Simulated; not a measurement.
A nudged elastic band was laid between two geometries of F2GeH2 + H2 (7 atoms, charge 0, multiplicity 1).

Method: RKS PBE0-D4/def2-SVP.

```
movable images  : 7
climbing image  : yes
spring          : 5.0 eV/Å²
optimiser       : quadratic models (default)
start path      : through a guess of the saddle point
force threshold : 0.05 eV/Å
iteration limit : 60
end points      : relaxed
```

First end point:

```xyz
7
Properties=species:S:1:pos:R:3
Ge 0.482 -0.023 -0.297
F 0.003 -0.310 1.344
H 1.997 0.182 -0.307
H -0.425 1.068 -0.866
F 0.134 -1.499 -1.127
H -3.029 0.337 1.916
H -2.294 0.140 1.887
```

Last end point:

```xyz
7
Properties=species:S:1:pos:R:3
Ge -0.230 -0.316 -0.317
F -0.649 1.110 2.084
H 1.071 -0.528 0.464
H -0.446 1.125 -0.789
F -0.063 -1.269 -1.776
H -1.459 -0.904 0.396
H -1.356 0.675 2.489
```

(1) What changes between the two ends?

(2) What energy profile does the band end with?

(3) What is the geometry of the highest image?

(4) What are the harmonic wavenumbers there?

Results:

(1) Bonds broken: Ge1–F2, H6–H7. Bonds formed: Ge1–H6, F2–H7. F2GeH2 + H2 becomes FGeH3 + FH.

(2) The forces met the threshold. The highest image is number 5 of 0 to 8, 40.0 kcal/mol above the first end and 30.8 kcal/mol above the last; the last end lies 9.1 kcal/mol above the first. A vibrational analysis at the climbing image gives one clearly imaginary mode, 1028i cm⁻¹: a first-order saddle point. The orbitals stay closed-shell, which can raise the energy where a bond breaks towards radicals; this wasn't checked here.

```csv
image,path coordinate (Å),energy (kcal/mol),Ge1–F2 (Å),H6–H7 (Å),Ge1–H6 (Å)
0,0.00,0.0,1.73,0.76,4.17
1,0.93,0.1,1.73,0.76,3.82
2,1.87,0.4,1.73,0.76,3.66
3,2.80,1.7,1.73,0.76,3.21
4,3.73,13.9,1.77,0.76,2.49
5,4.66,40.0,2.00,0.94,1.81
6,5.27,17.2,2.39,1.38,1.59
7,5.89,9.8,2.77,1.89,1.55
8,6.50,9.1,2.82,2.62,1.54
```

(3) 
```xyz
7
Properties=species:S:1:pos:R:3:forces:R:3
Ge -0.153 0.067 -0.024 0.01 0.00 0.00
F -0.370 0.810 1.820 -0.01 -0.01 0.00
H 1.258 -0.421 0.276 0.00 0.00 0.00
H -0.523 1.395 -0.673 0.00 0.00 0.00
F -0.678 -1.090 -1.242 0.00 0.00 0.00
H -1.488 -0.744 0.883 0.00 0.00 0.01
H -1.178 -0.124 1.510 0.00 0.00 0.00
```

(4) 1028i, 131, 258, 540, 584, 685, 792, 796, 921, 1028, 1136, 1725, 2225, 2257, 2321 cm⁻¹.

The run took 5.1 min on 1 thread of Arm Neoverse V2, with other jobs on the host, peak memory 0.15 GiB.
